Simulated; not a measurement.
Input (CCSD(T)/aug-cc-pVDZ):

Input:
```yaml
crystal:
  periodic: [false, false, false]
  atoms:
    - {symbol: C, position_ang: [-0.05316392, -0.04635286, -0.58158914]}
    - {symbol: O, position_ang: [-0.06242287, 0.00239196, 0.58918395]}
    - {symbol: H, position_ang: [0.81836650, 0.25898153, -1.22393672]}
basis:
  gaussian:
    orbitals: aug-cc-pVDZ
magnetization: {spin_polarized: true, initial_magnetization: 1}
correlation: {method: ccsd_t, electrons: outside_noble_gas}
output: {forces: true}
```

Output:

```
Functional definition: HF
integrals: 0.04 GiB planned
542 factors; integrals over basis functions are off by at most 8.0e-4 eV
mean field: 0.09 GiB planned
mean field evaluation 1: about -3080.4843 eV, gradient 1.9e1 eV
mean field evaluation 2: about -3080.4859 eV, gradient 1.9e1 eV
mean field evaluation 4: about -3082.1052 eV, gradient 2.2e0 eV
mean field evaluation 8: about -3082.1608 eV, gradient 4.3e-2 eV
mean field evaluation 16: about -3082.1037 eV, gradient 2.2e0 eV
mean field evaluation 32: about -3079.7252 eV, gradient 2.2e0 eV
mean field evaluation 64: about -3079.6153 eV, gradient 3.2e-1 eV
mean field -3082.16086040 eV, -113.2673224561 hartree, gradient 1.3e-6 eV, S^2 0.765091; 0 other end points of the search recorded, 0 dependent functions left out
2 core orbitals not correlated
reference -3082.16086040 eV, -113.2673224561 hartree; 6, 5 occupied and 47, 48 virtual orbitals, 542 factors
densities: 0.22 GiB planned
second order -8.40426044 eV of doubles, -0.00000000 eV of singles
coupled cluster: 0.17 GiB planned
cycle   1  -8.30520689 eV  change    9.9e-2 eV  update   9.4e-2
cycle   2  -8.60416035 eV  change   -3.0e-1 eV  update   3.0e-2
cycle   3  -8.70200643 eV  change   -9.8e-2 eV  update   1.9e-2
cycle   4  -8.69565226 eV  change    6.4e-3 eV  update   5.4e-3
cycle   5  -8.69589260 eV  change   -2.4e-4 eV  update   2.7e-3
cycle   6  -8.69652661 eV  change   -6.3e-4 eV  update   1.1e-3
cycle   7  -8.69644821 eV  change    7.8e-5 eV  update   5.1e-4
cycle   8  -8.69655096 eV  change   -1.0e-4 eV  update   1.7e-4
cycle   9  -8.69655621 eV  change   -5.2e-6 eV  update   5.3e-5
cycle  10  -8.69653062 eV  change    2.6e-5 eV  update   2.2e-5
cycle  11  -8.69654287 eV  change   -1.2e-5 eV  update   9.4e-6
cycle  12  -8.69654390 eV  change   -1.0e-6 eV  update   3.6e-6
cycle  13  -8.69654658 eV  change   -2.7e-6 eV  update   1.6e-6
cycle  14  -8.69654701 eV  change   -4.3e-7 eV  update   5.9e-7
perturbative correction -0.33310086 eV, -0.0122412307 hartree
the calculation of the forces begins
Total energy: -3091.19050827 eV, -113.5991558948 hartree
Atom 0 at    -0.053164    -0.046353    -0.581589 Å, force    -0.222108    -0.170644    -1.914633 eV/Å
Atom 1 at    -0.062423     0.002392     0.589184 Å, force    -0.040606     0.080025     2.140074 eV/Å
Atom 2 at     0.818366     0.258982    -1.223937 Å, force     0.262714     0.090619    -0.225441 eV/Å
Dipole moment:     0.184703     0.059083    -0.262100 e Å
```
